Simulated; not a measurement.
`[BH]1C=[CH][AlH]1` and `F[C]1=C[BH][AlH]1` differ in one atom or group.

PBE0-D4/def2-TZVP geometries, multiplicity 1.

| property | `[BH]1C=[CH][AlH]1` |
| --- | --- |
| HOMO–LUMO gap (B3LYP/def2-TZVPP) / eV | 4.63 |
| HOMO energy (ωB97M-V/def2-TZVPP) / eV | -8.82 |
| HOMO energy (PBE0/def2-TZVPP) / eV | -6.74 |
| size of the dipole moment (ωB97M-V/def2-TZVPP) / D | 0.87 |
| size of the dipole moment (PBE/def2-TZVPP) / D | 0.99 |
| HOMO–LUMO gap (PBE/def2-TZVPP) / eV | 2.91 |

Q: What does the change do to each property? (Best estimate.)

A: Computed: 
| property | `F[C]1=C[BH][AlH]1` | shift |
| --- | --- | --- |
| HOMO–LUMO gap (B3LYP/def2-TZVPP) / eV | 4.70 | 0.07 |
| HOMO energy (ωB97M-V/def2-TZVPP) / eV | -9.10 | -0.28 |
| HOMO energy (PBE0/def2-TZVPP) / eV | -6.99 | -0.25 |
| size of the dipole moment (ωB97M-V/def2-TZVPP) / D | 0.53 | -0.34 |
| size of the dipole moment (PBE/def2-TZVPP) / D | 0.13 | -0.86 |
| HOMO–LUMO gap (PBE/def2-TZVPP) / eV | 2.97 | 0.06 |

With PBE0 the HOMO falls by 0.25 eV and the LUMO falls by 0.19 eV, so the gap widens by about 0.06 eV. PBE moves the HOMO by -0.18 eV and ωB97M-V by -0.28 eV. Dipoles are sizes alone; their direction can turn.

B3LYP here is the variant with VWN-RPA as its local correlation; programs differ in this.

Positive LUMOs are unbound, so they and the gaps depend on the basis.

Wall-clock times of runs on species here (8 atoms): PBE0-D4/def2-TZVPP single point (2 runs), 1.4 to 3.4 s each; B97M-V/def2-TZVPP single point (2 runs), 3.9 to 11 s each; PBE0-D4/def2-TZVP relaxation (2 runs), 16 to 34 s each; PBE0-D4/def2-TZVP vibrational analysis (2 runs), 57 s to 2.4 min each. They ran on 2 threads of Arm Neoverse V1 or Intel Xeon Platinum 8581C. The hosts were shared, and the program was a development build.
